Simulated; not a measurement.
Results of a calculation; reference values are marked as such.
The chlorine ion Cl+, 16 electrons, occupied as [He] 2s2 2p5 3s2 3p5 (not the ground configuration). Code: a radial shooting solver on a logarithmic mesh with Libxc functionals. Model: Dirac Kohn-Sham, LDA (Slater exchange, Perdew-Wang correlation), spin-unpolarised, spherical densities, finite nucleus; open shells are shared between the two j in proportion to 2j + 1; Fermi nuclear charge, rms radius 3.3654 fm.

Spin-orbit splittings of the eigenvalues, e(l+1/2) - e(l-1/2), with zeta = 2 splitting/(2l+1) and mean radii in bohr:

| shell | occ. | splitting (eV) | zeta (eV) | <r> j=l-1/2 | <r> j=l+1/2 |
|---|---|---|---|---|---|
| 2p | 5 | 1.800 | 1.200 | 0.3936 | 0.3957 |
| 3p | 5 | 0.1748 | 0.1166 | 1.578 | 1.585 |
| 3d | 0 | 0.006812 | 0.002725 | 2.706 | 2.710 |
| 4p | 0 | 0.01591 | 0.01061 | 5.482 | 5.503 |

The run behind this took 0.07 s on one thread of Arm Neoverse V2. The host was shared with other jobs, which can slow a run.
